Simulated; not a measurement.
Reactions of `F[SiH2]N[SiH2][SiH3]`.

Program: an electronic-structure code. Geometries: PBE0-D4/def2-TZVP. ΔE: electronic, gas phase. CCSD(T)/CBS is the MP2 limit (def2-TZVPP, def2-QZVPP) plus CCSD(T) − MP2 in def2-TZVPP, frozen cores. This one scheme is used for every species. Functionals use def2-TZVPP. Each species was taken in one conformer, which may not be the lowest.

| reaction | CCSD(T)/CBS(def2) (kcal/mol) |
| --- | --- |
| `F[SiH2]N[SiH2][SiH3]` + `BCSCF` → `BCS[SiH2]F` + `FCN[SiH2][SiH3]` | 4.4 |
| `F[SiH2]N[SiH2][SiH3]` + `OC1=CC1` → `[SiH3]OC1=CC1` + `F[SiH2]N[SiH3]` | -20.6 |
| `F[SiH2]N[SiH2][SiH3]` + `[SiH3][AlH][SH]` → `[SiH3][AlH][S][SiH3]` + `F[SiH2]N[SiH3]` | -15.7 |
| `F[SiH2]N[SiH2][SiH3]` + `O[SiH2]S` → `O[SiH2]S[SiH2][SiH3]` + `N[SiH2]F` | -3.4 |
| `F[SiH2]N[SiH2][SiH3]` + `O[SiH](F)F` → `F[SiH2]O[SiH](F)F` + `N[SiH2][SiH3]` | -10.7 |
| `F[SiH2]N[SiH2][SiH3]` + `COB(O)O[SiH3]` → `CO[SiH2]N[SiH2]F` + `OB([SiH3])O[SiH3]` | ? |
| `F[SiH2]N[SiH2][SiH3]` + `CO[SiH2]S` → `[SiH3]O[SiH2]S` + `C[SiH2]N[SiH2]F` | ? |
| `F[SiH2]N[SiH2][SiH3]` + `CC(O)O` → `OC(O)C[SiH3]` + `F[SiH2]N[SiH3]` | ? |
| `F[SiH2]N[SiH2][SiH3]` + `CO[SiH2][SiH3]` → `[SiH3]O[SiH2][SiH3]` + `C[SiH2]N[SiH2]F` | -50.0 |
| `F[SiH2]N[SiH2][SiH3]` + `NCF` → `FCN[SiH2]F` + `N[SiH2][SiH3]` | 4.5 |

**Question.** Fill in the missing values. (Estimate.)

**Answer.** Computed: `F[SiH2]N[SiH2][SiH3]` + `COB(O)O[SiH3]` → `CO[SiH2]N[SiH2]F` + `OB([SiH3])O[SiH3]`: +6.0 kcal/mol; `F[SiH2]N[SiH2][SiH3]` + `CO[SiH2]S` → `[SiH3]O[SiH2]S` + `C[SiH2]N[SiH2]F`: -51.8 kcal/mol; `F[SiH2]N[SiH2][SiH3]` + `CC(O)O` → `OC(O)C[SiH3]` + `F[SiH2]N[SiH3]`: +1.0 kcal/mol.

Largest T1 diagnostic: 0.014, for `OB([SiH3])O[SiH3]`.

Wall-clock times of runs on species here (6 to 14 atoms): PBE0-D4/def2-TZVPP single point (27 runs), 1.1 to 7.5 s each on 2 to 4 threads, plus one NVIDIA H100 GPU for 2 of the runs; PBE0-D4/def2-TZVP vibrational analysis (16 runs), 32 s to 3.5 min each on 2 to 4 threads, plus one NVIDIA H100 GPU for 2 of the runs. They ran on various AMD EPYC, Arm Neoverse and Intel Xeon processors (where recorded). Some hosts and some GPUs were shared, so the times are rough. The program was a development build.
